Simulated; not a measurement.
Molecular dynamics of Cl2H2OSn

Input:

```yaml
crystal:
  periodic: [false, false, false]
  atoms:
    - { symbol: Sn, position_ang: [0.262378, 0.096131, -0.34034] }
    - { symbol: O, position_ang: [0.799324, 0.179512, 1.722932] }
    - { symbol: H, position_ang: [0.584175, -0.633462, 2.23177] }
    - { symbol: H, position_ang: [1.86263, -0.068493, 0.420735] }
    - { symbol: Cl, position_ang: [-1.127565, 1.976512, -0.778749] }
    - { symbol: Cl, position_ang: [-1.122441, -1.8316, -0.552049] }
basis:
  gaussian: { orbitals: def2-SVP }
hamiltonian:
  xc: pbe
  dispersion: d4
md:
  timestep: 0.5
  n_steps: 200
  ensemble: nve
  temperature: 300.0
  initial_velocities: maxwell_boltzmann
  seed: 7449
```

Command:

```bash
$ dft run input.yaml --threads 2 --pin off --max-ram 3072MiB --backend cpu --events-out ev --progress --plain --runs-dir out
```

It starts at the highest image of a converged band. Of that band: Neighbouring images differ by up to 2.4 eV, so the band resolves the path poorly. A vibrational analysis at the climbing image gives one clearly imaginary mode, 1009i cm⁻¹: a first-order saddle point.

Output, in part (step lines, the closing report, with atoms numbered from 0):

```
md step     0: t =     0.00 fs  T =   300.0 K  F+E_penalty+E_count = -32935.47060838 eV  E_kin = 0.155112 eV  conserved = -32935.31549638 eV  (28 SCF iters)
md step     1: t =     0.50 fs  T =   297.5 K  F+E_penalty+E_count = -32935.46925766 eV  E_kin = 0.153801 eV  conserved = -32935.31545620 eV  (27 SCF iters)
md step     2: t =     1.00 fs  T =   291.3 K  F+E_penalty+E_count = -32935.46599500 eV  E_kin = 0.150635 eV  conserved = -32935.31535973 eV  (27 SCF iters)
md step     3: t =     1.50 fs  T =   284.4 K  F+E_penalty+E_count = -32935.46229145 eV  E_kin = 0.147039 eV  conserved = -32935.31525219 eV  (27 SCF iters)
md step     4: t =     2.00 fs  T =   279.6 K  F+E_penalty+E_count = -32935.45977840 eV  E_kin = 0.144587 eV  conserved = -32935.31519114 eV  (27 SCF iters)
md step     5: t =     2.50 fs  T =   278.8 K  F+E_penalty+E_count = -32935.45937943 eV  E_kin = 0.144169 eV  conserved = -32935.31521054 eV  (27 SCF iters)
md step     6: t =     3.00 fs  T =   281.4 K  F+E_penalty+E_count = -32935.46080238 eV  E_kin = 0.145505 eV  conserved = -32935.31529736 eV  (27 SCF iters)
md step     7: t =     3.50 fs  T =   285.0 K  F+E_penalty+E_count = -32935.46273395 eV  E_kin = 0.147333 eV  conserved = -32935.31540095 eV  (27 SCF iters)
[... lines left out ...]
Total energy: -32936.68394898 eV, -1210.4008098388 hartree
Atom 0 at     0.208886     0.056342    -0.621808 Å, force     0.330249    -0.157654     0.039992 eV/Å
Atom 1 at     1.428742     0.439913     3.363955 Å, force    -2.948657     1.437693    -3.075338 eV/Å
Atom 2 at     1.819451    -0.436059     3.268397 Å, force    -0.006628    -0.657553    -0.418294 eV/Å
Atom 3 at     0.713011     0.551847     2.498546 Å, force     2.906972    -0.776267     3.443377 eV/Å
Atom 4 at    -1.144543     2.049637    -0.682571 Å, force    -0.199526    -0.111252     0.017038 eV/Å
Atom 5 at    -1.212835    -1.912258    -0.534857 Å, force    -0.082410     0.265033    -0.006775 eV/Å
Dipole moment:     0.467391    -0.239844    -0.293636 e Å
```

The steps, from the saved trajectory:

| time (fs) | T (K) | potential energy less start (eV) | conserved less start (meV/atom) |
| --- | --- | --- | --- |
| 0.0 | 300 | 0.000 | 0.00 |
| 3.0 | 281 | 0.010 | 0.03 |
| 6.0 | 261 | 0.020 | 0.04 |
| 9.0 | 268 | 0.017 | 0.00 |
| 12.0 | 252 | 0.025 | 0.05 |
| 15.0 | 308 | -0.004 | 0.07 |
| 18.0 | 639 | -0.174 | 0.15 |
| 21.0 | 1983 | -0.870 | 0.01 |
| 24.0 | 1493 | -0.596 | 3.40 |
| 27.0 | 2674 | -1.229 | -0.27 |
| 30.0 | 1513 | -0.624 | 0.46 |
| 33.0 | 4009 | -1.934 | -2.72 |
| 36.0 | 3790 | -1.832 | -4.66 |
| 39.0 | 2181 | -0.970 | 0.41 |
| 42.0 | 2678 | -1.228 | 0.29 |
| 45.0 | 2819 | -1.299 | 0.67 |
| 48.0 | 3690 | -1.759 | -0.97 |
| 51.0 | 1852 | -0.799 | 0.53 |
| 54.0 | 4183 | -2.023 | -2.57 |
| 57.0 | 3695 | -1.779 | -4.00 |
| 60.0 | 2132 | -0.945 | 0.41 |
| 63.0 | 2502 | -1.138 | 0.13 |
| 66.0 | 2363 | -1.063 | 0.65 |
| 69.0 | 3232 | -1.522 | -1.05 |
| 72.0 | 1412 | -0.572 | 0.49 |
| 75.0 | 3513 | -1.681 | -3.20 |
| 78.0 | 3179 | -1.520 | -5.25 |
| 81.0 | 1387 | -0.559 | 0.52 |
| 84.0 | 2309 | -1.039 | 0.01 |
| 87.0 | 1190 | -0.431 | 4.96 |
| 90.0 | 2419 | -1.096 | -0.15 |
| 93.0 | 1345 | -0.537 | 0.54 |
| 96.0 | 3209 | -1.537 | -5.53 |
| 99.0 | 3423 | -1.638 | -3.85 |

The run went to its last step. The conserved energy wandered by up to 5.6 meV per atom (net -0.4 meV per atom), which is poor conservation. The kinetic energy rose, since the run started high on the potential surface and went downhill. It ends in pieces (Cl2Sn + H2O), so much of that is their flight and rotation, not heat. A run of 0.1 ps of so small a system gives no equilibrium averages. The orbitals stay closed-shell, which can raise the energy where a bond breaks towards radicals; this wasn't checked here.

Between its relaxed ends the band would form O2–H4 and break Sn1–H4. These pairs go: O2–H4 1.70 → 1.13 Å, Sn1–H4 1.78 → 3.20 Å. In the last frame they stand as after the step (other bonds may differ from the relaxed reactants and products). These pairs come and go: their bonding changes 16 times, last at 94 of 100 fs, so the outcome isn't settled. Also parted: Sn1–O2 2.13 → 4.19 Å. It ends as Cl2Sn + H2O. Pairs count as bonded within 1.25 times the sum of covalent radii (0.12 Å more for H–H).

Last frame:

```xyz
6
Properties=species:S:1:pos:R:3
Sn 0.209 0.056 -0.622
O 1.429 0.440 3.364
H 1.819 -0.436 3.268
H 0.713 0.552 2.498
Cl -1.145 2.050 -0.683
Cl -1.213 -1.912 -0.535
```

Time of the run: 3.4 min on 2 threads of Arm Neoverse V2, on a shared host, peak memory 0.12 GiB.
